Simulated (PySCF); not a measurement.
# Distorted geometries of [La(MeCN)]3+

[La(MeCN)]3+ (singlet). PySCF 2.14.0, RKS TPSS, La lcecp-1-SVP with ECP46, N def2-SVP, C def2-SVP, H def2-SVP; non-relativistic Hamiltonian with scalar-relativistic core potentials where named; density fitting; no spin-orbit coupling. Relaxed geometry:

```xyz
7

La    0.0000    0.0000   -0.6237
N     0.0000    0.0000    1.6661
C     0.0000    0.0000    2.8626
C    -0.0001    0.0000    4.2764
H    -1.0516    0.0000    4.6571
H     0.5257   -0.9107    4.6571
H     0.5257    0.9107    4.6571
```

Problem. Order these distorted geometries by energy above the relaxed one, lowest first.
A.
```xyz
7

La   -0.0111    0.0398   -0.5627
N     0.0310   -0.0490    1.5467
C    -0.0112   -0.0070    2.8963
C    -0.0213   -0.0241    4.3223
H    -0.9764   -0.0315    4.6689
H     0.4919   -0.8576    4.5250
H     0.4968    0.9295    4.7560
```
B.
```xyz
7

La   -0.0368    0.1046   -0.6681
N     0.0534   -0.0281    1.8250
C    -0.2245   -0.0487    2.5971
C    -0.0510    0.1450    4.2712
H    -0.7593   -0.1284    4.7347
H     0.5789   -0.9264    4.5400
H     0.4390    0.8819    4.8528
```
C.
```xyz
7

La    0.0069   -0.0101   -0.6033
N    -0.0073   -0.0126    1.6346
C     0.0102    0.0243    2.8488
C    -0.0224    0.0042    4.2627
H    -0.9977    0.0212    4.6281
H     0.5072   -0.9192    4.6528
H     0.5028    0.8923    4.7289
```

Solution. C (0.16 eV), A (1.62 eV), B (20.46 eV).

Problem. Which forces (eV/Å) act in the one that lies 20.46 eV up?

Solution. 
```
La     0.28   -0.05    0.53
N     44.15    2.77 -131.67
C    -42.94   -1.04  134.78
C      9.91   -2.81   -8.19
H    -11.77   -3.62    6.20
H     -0.86    2.48   -0.98
H      1.24    2.28   -0.67
```
Forces carry noise of the integration grid, about 0.01 to 0.03 eV/Å.

No frequency check is given that shows the relaxed geometry to be a minimum.

Time and hardware: 4 timed runs behind this (inputs of 7 atoms) took 4.6 to 25 s of wall time each, on 2 threads of Arm Neoverse V1. The hosts were shared with other jobs, which can slow a run.
